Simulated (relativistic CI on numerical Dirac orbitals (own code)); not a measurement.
Electric-dipole lines of Ac²⁷⁺

Calculated at this level of theory: Dirac-Coulomb-Breit CI, separate exchange-only KLI orbitals for each configuration, a model potential for QED, unscaled Slater integrals (own radial code, finite nucleus).

CI space (outside the closed core [Kr] 4d10): 4f14 5s2, 4f14 5s 5p, 4f14 5s 5d, 4f13 5s2 5p, 4f14 5s 5f, 4f14 5p 5d, 4f14 5s 5g, 4f13 5s2 5d, 4f14 5p2, 4f13 5p3, 4f13 5p2 5d, 4f14 5d2, 4f13 5p 5d2, 4f13 5d3, 4f14 5f2, 4f13 5p 5f2, 4f13 5d 5f2. Double excitations out of closed p, d and f shells are left out; levels of such configurations are missing from the list, as are those of other unlisted configurations, and high levels can miss mixing partners.

| λ vac (Å) | Lower | Upper | A (s⁻¹) | log gf | S velocity/length |
| --- | --- | --- | --- | --- | --- |
| 77.214 | 4f13 5s2 5p 3G_3 [9] | 4f13 5s2 5d 3G°_3 [43] | 3.37e+11 | 0.32 | 0.94 |
| 77.378 | 4f13 5s2 5p 3D_3 [7] | 4f13 5s2 5d 3G°_4 [34] | 2.69e+11 | 0.34 | 0.96 |
| 77.623 | 4f13 5s2 5p 3G_4 [8] | 4f13 5s2 5d 3G°_4 [34] | 3.82e+11 | 0.49 | 0.96 |
| 77.723 | 4f13 5s2 5p 3D_3 [7] | 4f13 5s2 5d 3F°_3 [33] | 4.99e+11 | 0.50 | 0.95 |
| 78.422 | 4f14 5s 5p 3P°_0 [2] | 4f14 5s 5d 3D_1 [13] | 4.23e+11 | 0.07 | 1.01 |
| 78.517 | 4f13 5s2 5p 3G_3 [9] | 4f13 5s2 5d 3H°_4 [37] | 6.39e+11 | 0.73 | 0.97 |
| 78.591 | 4f13 5s2 5p 3F_2 [10] | 4f13 5s2 5d 3F°_2 [39] | 4.37e+11 | 0.31 | 0.97 |
| 78.633 | 4f13 5s2 5p 3G_4 [8] | 4f13 5s2 5d 3H°_5 [32] | 6.49e+11 | 0.82 | 0.97 |
| 79.077 | 4f13 5p3 3G_5 [61] | 4f13 5p2 5d 3H°_6 [166] | 7.83e+11 | 0.98 | 1.02 |
| 79.119 | 4f13 5s2 5p 3D_3 [7] | 4f13 5s2 5d 3P°_2 [31] | 6.40e+11 | 0.48 | 0.98 |
| 79.658 | 4f14 5p2 3P_0 [6] | 4f14 5p 5d 3D°_1 [28] | 8.25e+11 | 0.37 | 1.01 |
| 79.761 | 4f14 5s 5p 3P°_1 [3] | 4f14 5s 5d 3D_2 [14] | 6.77e+11 | 0.51 | 1.02 |
| 81.687 | 4f14 5p2 1D_2 [12] | 4f14 5p 5d 3F°_3 [35] | 5.06e+11 | 0.55 | 1.01 |
| 95.976 | 4f14 5s 5d 3D_2 [14] | 4f14 5s 5f 3F°_3 [59] | 2.75e+11 | 0.43 | 0.95 |
| 96.412 | 4f14 5s 5d 3D_1 [13] | 4f14 5s 5f 3F°_2 [52] | 3.96e+11 | 0.44 | 0.93 |
| 96.594 | 4f14 5s 5d 3D_2 [14] | 4f14 5s 5f 3F°_3 [57] | 3.57e+11 | 0.54 | 0.95 |
| 101.38 | 4f14 5s 5d 3D_3 [18] | 4f14 5s 5f 3F°_4 [60] | 6.42e+11 | 0.95 | 0.95 |
| 101.73 | 4f14 5s2 1S_0 [1] | 4f14 5s 5p 1P°_1 [5] | 4.08e+11 | 0.28 | 1.00 |
| 103.77 | 4f14 5s 5p 3P°_1 [3] | 4f14 5p2 1D_2 [12] | 1.59e+11 | 0.11 | 1.03 |
| 105.45 | 4f14 5s 5p 1P°_1 [5] | 4f14 5p2 3P_2 [25] | 5.58e+11 | 0.67 | 1.01 |
| 106.29 | 4f14 5p2 3P_2 [25] | 4f14 5s 5f 1F°_3 [66] | 7.45e+11 | 0.95 | 0.95 |
| 108.79 | 4f14 5s 5p 3P°_2 [4] | 4f14 5s 5d 1D_2 [20] | 1.62e+11 | 0.16 | 1.01 |
| 111.03 | 4f14 5s 5p 3P°_2 [4] | 4f14 5s 5d 3D_3 [18] | 2.52e+11 | 0.51 | 0.99 |
| 111.40 | 4f13 5s2 5p 3F_3 [24] | 4f13 5s2 5d 3G°_4 [58] | 2.26e+11 | 0.58 | 0.94 |
| 111.48 | 4f13 5s2 5p 3G_5 [15] | 4f13 5s2 5d 3H°_6 [40] | 3.14e+11 | 0.88 | 0.94 |
| 111.50 | 4f13 5s2 5p 3G_4 [22] | 4f13 5s2 5d 3H°_5 [53] | 3.13e+11 | 0.81 | 0.94 |
| 111.62 | 4f13 5s2 5p 3F_4 [19] | 4f13 5s2 5d 3G°_5 [47] | 2.19e+11 | 0.65 | 0.94 |
| 113.13 | 4f14 5p 5d 3F°_3 [35] | 4f14 5d2 1G_4 [98] | 3.35e+11 | 0.76 | 1.00 |
| 114.12 | 4f14 5p2 3P_1 [11] | 4f14 5p 5d 3P°_2 [30] | 2.47e+11 | 0.38 | 0.99 |
| 115.33 | 4f14 5p2 1D_2 [12] | 4f14 5p 5d 3F°_3 [29] | 1.79e+11 | 0.40 | 1.00 |

Terms are leading LS components. Brackets give the number of a level in order of energy, since labels repeat. The list gives strong lines, with weight on those to low levels, among the lowest 200 of 3180 levels, so that lines to higher ones, which can be the strongest, are missing. Levels whose partners in the same complex of configurations lie outside the list can be far off, and so can their lines. Rates are taken at the computed energies, electric ones in the length gauge. A velocity-to-length ratio far from 1 marks an uncertain rate.

At this charge energies of transitions that change n are usually good to better than 1 %, and those within a shell (Δn = 0) to a few per cent.

LS names give the leading component of a level, which can be under half, so a name can repeat, a term be missing and a line seem to break the LS rules.

The run behind this took 3.1 s of wall time on one thread of Arm Neoverse V2. The host was shared with other jobs, which can slow a run.
